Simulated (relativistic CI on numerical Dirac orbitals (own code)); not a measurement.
**Electric-dipole lines of Lv⁴⁷⁺**

Method of calculation: Dirac-Coulomb-Breit CI, KLI orbitals optimised for each configuration, model QED (radiative potential, 1s self-energy scaled to tabulated hydrogen-like ionisation energies up to Z = 110 and extrapolated), unscaled Slater integrals (own radial code, finite nucleus).

CI space (outside the closed core [Kr] 4d10 4f14): 5s²5p⁶5d, 5s²5p⁶5f, 5s²5p⁵5d², 5s²5p⁶5g, 5s²5p⁵5d5f, 5s²5p⁶6s, 5s5p⁶5d², 5s²5p⁵5d5g, 5s²5p⁶6p, 5s5p⁶5d5f, 5s²5p⁵5d6s, 5s²5p⁶6d, 5p⁶5d³, 5p⁵5d⁴, 5p⁵5d³5f. Double excitations out of closed p, d and f shells are left out; levels of such configurations are missing from the list, as are those of other unlisted configurations, and high levels can miss mixing partners. These lack a partner that the ground configuration has and come out too high: 5s²5p⁵5d5g, 5s²5p⁵5d6s.

```tsv
λ vac (Å)	Lower	Upper	A (s⁻¹)	E lower (10³ cm⁻¹)	E upper (10³ cm⁻¹)
21.511	5s²5p⁶5d ²D5/2 [2]	5s²5p⁵5d6s ²D°5/2 [141]	6.20e+12	419.0	5067.8
21.631	5s²5p⁶5d ²D3/2 [1]	5s²5p⁵5d6s ²D°3/2 [126]	8.25e+12	0.0	4623.0
21.645	5s²5p⁶5d ²D3/2 [1]	5s²5p⁵5d6s ²F°5/2 [125]	6.50e+12	0.0	4620.1
21.759	5s²5p⁶5d ²D5/2 [2]	5s²5p⁵5d6s ²F°7/2 [137]	5.97e+12	419.0	5014.7
23.350	5s²5p⁶5d ²D3/2 [1]	5s²5p⁵5d² ²D°3/2 [94]	1.89e+13	0.0	4282.6
23.441	5s²5p⁶5d ²D5/2 [2]	5s²5p⁵5d² ²P°3/2 [129]	1.26e+13	419.0	4685.0
23.480	5s²5p⁶5d ²D5/2 [2]	5s²5p⁵5d² ²F°7/2 [128]	1.25e+13	419.0	4677.9
23.489	5s²5p⁶5d ²D3/2 [1]	5s²5p⁵5d² ²P°1/2 [90]	9.57e+12	0.0	4257.3
23.576	5s²5p⁶5d ²D5/2 [2]	5s²5p⁵5d² ²D°5/2 [127]	1.27e+13	419.0	4660.6
24.226	5s²5p⁶5d ²D3/2 [1]	5s²5p⁵5d² ⁴G°5/2 [67]	3.44e+12	0.0	4127.9
26.487	5s²5p⁵5d² ⁴D°3/2 [3]	5s5p⁶5d² ⁴F3/2 [143]	5.16e+12	1429.1	5204.5
26.489	5s²5p⁵5d² ⁴F°5/2 [5]	5s5p⁶5d² ⁴F5/2 [145]	3.58e+12	1459.2	5234.4
26.493	5s²5p⁵5d² ²H°11/2 [13]	5s5p⁶5d² ²G9/2 [152]	6.42e+12	1883.1	5657.6
26.551	5s²5p⁵5d² ²G°7/2 [6]	5s5p⁶5d² ⁴F5/2 [145]	7.47e+12	1468.0	5234.4
26.585	5s²5p⁵5d² ⁴F°7/2 [10]	5s5p⁶5d² ⁴F5/2 [148]	5.19e+12	1856.4	5617.8
26.617	5s²5p⁵5d² ⁴G°9/2 [9]	5s5p⁶5d² ⁴F7/2 [147]	6.56e+12	1849.3	5606.3
26.619	5s²5p⁵5d² ⁴G°11/2 [23]	5s5p⁶5d² ⁴F9/2 [189]	6.37e+12	2265.7	6022.4
42.375	5s²5p⁶5d ²D3/2 [1]	5s²5p⁶5f ²F°5/2 [28]	4.89e+12	0.0	2359.9
42.509	5s²5p⁵5d² ⁴F°5/2 [5]	5s²5p⁵5d5f ⁴G7/2 [48]	2.03e+12	1459.2	3811.7
42.588	5s²5p⁵5d² ⁴D°3/2 [3]	5s²5p⁵5d5f ⁴F5/2 [45]	2.30e+12	1429.1	3777.1
42.707	5s²5p⁵5d² ²G°7/2 [6]	5s²5p⁵5d5f ²H9/2 [47]	3.37e+12	1468.0	3809.5
43.048	5s²5p⁵5d² ⁴D°1/2 [4]	5s²5p⁵5d5f ⁴F3/2 [44]	2.65e+12	1444.9	3767.9
43.110	5s²5p⁵5d² ²G°9/2 [19]	5s²5p⁵5d5f ²H11/2 [91]	2.92e+12	1943.7	4263.3
43.170	5s²5p⁵5d² ²H°11/2 [13]	5s²5p⁵5d5f ²I13/2 [80]	3.20e+12	1883.1	4199.5
43.258	5s²5p⁵5d² ²P°3/2 [7]	5s²5p⁵5d5f ²P3/2 [51]	2.23e+12	1531.2	3842.9
43.272	5s²5p⁵5d² ²P°3/2 [7]	5s²5p⁵5d5f ²D5/2 [50]	2.11e+12	1531.2	3842.2
43.291	5s²5p⁵5d² ⁴G°9/2 [9]	5s²5p⁵5d5f ²H11/2 [72]	2.06e+12	1849.3	4159.2
43.338	5s²5p⁵5d² ⁴P°5/2 [12]	5s²5p⁵5d5f ²G7/2 [76]	1.53e+12	1874.6	4182.0
43.443	5s²5p⁵5d² ⁴F°7/2 [10]	5s²5p⁵5d5f ⁴G9/2 [71]	1.12e+12	1856.4	4158.2
43.448	5s²5p⁵5d² ²G°7/2 [14]	5s²5p⁵5d5f ²H9/2 [78]	2.05e+12	1888.4	4190.0
43.984	5s²5p⁵5d² ²G°7/2 [6]	5s²5p⁵5d5f ²F7/2 [43]	9.90e+11	1468.0	3741.6
47.565	5s²5p⁶5f ²F°5/2 [28]	5s²5p⁵5d5f ²G7/2 [111]	5.58e+12	2359.9	4462.3
47.638	5s²5p⁶5d ²D5/2 [2]	5s²5p⁵5d² ²D°5/2 [33]	3.87e+12	419.0	2518.1
47.782	5s²5p⁶5d ²D3/2 [1]	5s²5p⁵5d² ²P°1/2 [22]	3.09e+12	0.0	2092.8
47.953	5s²5p⁶5d ²D5/2 [2]	5s²5p⁶5f ²F°7/2 [32]	3.15e+12	419.0	2504.3
48.045	5s²5p⁵5d² ⁴F°9/2 [26]	5s²5p⁵5d5f ²H11/2 [105]	2.83e+12	2302.4	4383.8
48.157	5s²5p⁵5d² ⁴G°11/2 [23]	5s²5p⁵5d5f ⁴H13/2 [100]	2.97e+12	2265.7	4342.2
48.207	5s²5p⁶5d ²D5/2 [2]	5s²5p⁵5d² ²P°3/2 [31]	2.77e+12	419.0	2493.3
48.720	5s²5p⁶5d ²D3/2 [1]	5s²5p⁵5d² ²D°3/2 [21]	2.74e+12	0.0	2052.5
49.306	5s²5p⁵5d² ²F°7/2 [29]	5s²5p⁵5d5f ²G9/2 [106]	1.80e+12	2360.4	4388.5
49.505	5s²5p⁶5f ²F°7/2 [32]	5s²5p⁵5d5f ²G9/2 [115]	5.06e+12	2504.3	4524.3
49.778	5s²5p⁶5d ²D3/2 [1]	5s²5p⁵5d² ²F°5/2 [20]	1.12e+12	0.0	2008.9
50.154	5s²5p⁵5d² ⁴G°9/2 [9]	5s²5p⁵5d5f ²H11/2 [52]	1.05e+12	1849.3	3843.1
50.197	5s²5p⁵5d² ⁴F°7/2 [10]	5s²5p⁵5d5f ⁴F9/2 [53]	9.85e+11	1856.4	3848.5
50.703	5s²5p⁵5d² ²H°11/2 [13]	5s²5p⁵5d5f ⁴I13/2 [54]	6.86e+11	1883.1	3855.4
```

Terms are leading LS components. Brackets give the number of a level in order of energy, since labels repeat. The list gives strong lines, with weight on those to low levels, without lines whose two gauges differ by over a factor of 2.5, among the lowest 200 of 1745 levels, so that lines to higher ones, which can be the strongest, are missing. Levels whose partners in the same complex of configurations lie outside the list can be far off, and so can their lines. Rates are taken at the computed energies, electric ones in the length gauge.

At this charge energies of transitions that change n are usually good to better than 1 %, and those within a shell (Δn = 0) to a few per cent.

LS names give the leading component of a level, which can be under half, so a name can repeat, a term be missing and a line seem to break the LS rules.

Timing: the calculation behind this needed 1.8 s of wall time on one thread of Intel Xeon Platinum 8488C (Sapphire Rapids). The host was shared, so the time is rough.
